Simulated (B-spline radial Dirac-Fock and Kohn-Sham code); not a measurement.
**At⁵⁺ 5d3/2: cross section and angular parameters**

System: astatine as At⁵⁺ in the configuration [Xe] 4f14 5d10 6s2; threshold 105.8 eV (orbital energy of the model). The computed values come from a radial B-spline solver: Dirac-Hartree-Slater photoionisation with a Latter tail; cross sections with all multipoles, angular parameters from the dipole term and its interference with E2.

For linearly polarised light dσ/dΩ = σ/(4π) [1 + β P₂(cos θ) + (δ + γ cos²θ) sin θ cos φ], with θ from the polarisation vector and φ the angle between the beam and the projection of the electron momentum on the plane normal to the polarisation.

```csv
hν (eV),σ (kb),β,γ,δ
114,1540,1.063,-0.136,0.002
134,724,1.611,-0.089,0.029
168,240,1.862,0.273,0.010
176,192,1.790,0.361,-0.003
190,135,1.527,0.480,-0.028
219,82.0,0.588,0.469,-0.055
290,62.0,-0.746,-0.065,0.036
300,62.3,-0.759,-0.094,0.048
739,51.8,0.649,0.206,0.023
748,51.2,0.663,0.205,0.022
756,50.7,0.675,0.203,0.021
898,42.4,0.846,0.164,0.008
1486.9,20.9,1.194,-0.005,0.001
1630,17.9,1.237,-0.025,0.003
2280,9.63,1.354,-0.029,0.016
3040,5.26,1.409,0.067,0.030
4000,2.79,1.430,0.251,0.046
4550,2.03,1.429,0.366,0.054
5280,1.39,1.421,0.519,0.065
5460,1.27,1.418,0.557,0.067
8047.8,0.437,1.358,1.050,0.102
9000,?,?,?,?
10800,0.183,1.285,1.476,0.140
12000,0.132,1.254,1.633,0.156
```

**Question.** Give the values at 9000 eV.

**Answer.** σ = 0.316 kb, β = 1.333, γ = 1.209, δ = 0.115.
